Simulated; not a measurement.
Isolated molecules relaxed with PBE0-D4/def2-TZVP; ΔE leaves out vibrations. CCSD(T)/CBS adds triple-zeta CCSD(T) − MP2 to the extrapolated MP2 energy (def2 sets, frozen cores). Functionals use def2-TZVPP. B3LYP here is the variant with VWN-RPA as its local correlation; programs differ in this. One conformer a species, not always the lowest.

Consider the substitution at a C–C bond: `FCOC(F)C(F)F` + ethanol → `CCOC(F)F` + `FCOCF`.

| level | ΔE (kcal/mol) | difference from CCSD(T)/CBS |
| --- | --- | --- |
| r2SCAN-D4 | -4.2 | -1.3 |
| PBE0-D4 | -3.8 | -0.9 |
| B3LYP-D4 | -4.1 | -1.2 |
| B2PLYP | -4.3 | -1.4 |
| HF/def2-TZVPP | -5.4 | -2.5 |
| SCS-MP2/def2-TZVPP | -3.9 | -1.0 |
| CCSD/def2-TZVPP | -3.6 | -0.7 |
| CCSD(T)/def2-TZVPP | -3.6 | -0.7 |
| SCS-MP2/def2-QZVPP | -3.5 | -0.6 |
| CCSD/CBS(def2) | -2.9 | 0.0 |
| CCSD(T)/CBS | -2.9 | 0 |

Largest T1 diagnostic among the species: 0.012.

In def2-TZVPP, CCSD(T) changes the Hartree–Fock value by +1.8 kcal/mol (the triples alone add −0.0 kcal/mol) and MP2 changes it by +1.7 kcal/mol.

CCSD(T)/CBS has its own doubt, a few kJ/mol and more with outer-core shells, so smaller differences from it don't rank the levels.

Wall-clock times of runs on species here (9 to 12 atoms): PBE0-D4/def2-TZVPP single point (4 runs), 1.5 to 3.3 s each on 2 to 4 threads, plus one NVIDIA H100 GPU for one of the runs; PBE0-D4/def2-TZVP vibrational analysis (3 runs), 60 s to 3.2 min each on 2 to 4 threads. The processor was AMD EPYC 7R13 (where recorded). Some hosts and some GPUs were shared, and the program was a development build.
